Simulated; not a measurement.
System: SbH₂Cl, charge 0, singlet. SbH2Cl (SMILES [Cl][SbH2]).
B3LYP-D3(BJ)/def2-TZVP minimum from the program:
```
Sb
H 1 1.7186
H 1 1.7186 2 90.28
Cl 1 2.3836 2 94.46 3 -94.49
```
Charge 0, spin multiplicity 1.

Wanted: atomisation energy (electronic, to ground-state atoms), in kcal/mol. Open shells are spin-unrestricted; no spin-orbit coupling. Correlated methods leave the cores frozen (noble-gas shells, and filled d and f shells in the p block). Past Kr the def2 sets carry scalar-relativistic core potentials. CBS(X,Y): correlation extrapolated as X^-3, Hartree-Fock from the larger set. A bracket is a step between two methods taken in the basis named. Where a partner has so few electrons that a lower coupled-cluster level is exact, that level stands in. Spin-orbit terms, left out, reach several kcal/mol for Br and I, and more for heavier atoms.

CCSD(T)/CBS(def2-TZVPP,def2-QZVPP) + [CCSDT(Q) - CCSD(T)]/def2-TZVPP + [CCSDTQ - CCSDT(Q)]/def2-SVP gives 203.3 kcal/mol.

Task: How far off this value is PBE/def2-TZVPD, in which direction, and how far these levels: PBE0/def2-TZVPD, wB97M-V/def2-TZVPD, CCSD(T)/CBS(def2-TZVPP,def2-QZVPP)?

Result: PBE gives 205.3 kcal/mol, 2.0 kcal/mol above it. Differences of the others: PBE0/def2-TZVPD -3.6; wB97M-V/def2-TZVPD 0.7; CCSD(T)/CBS(def2-TZVPP,def2-QZVPP) -0.2 kcal/mol.
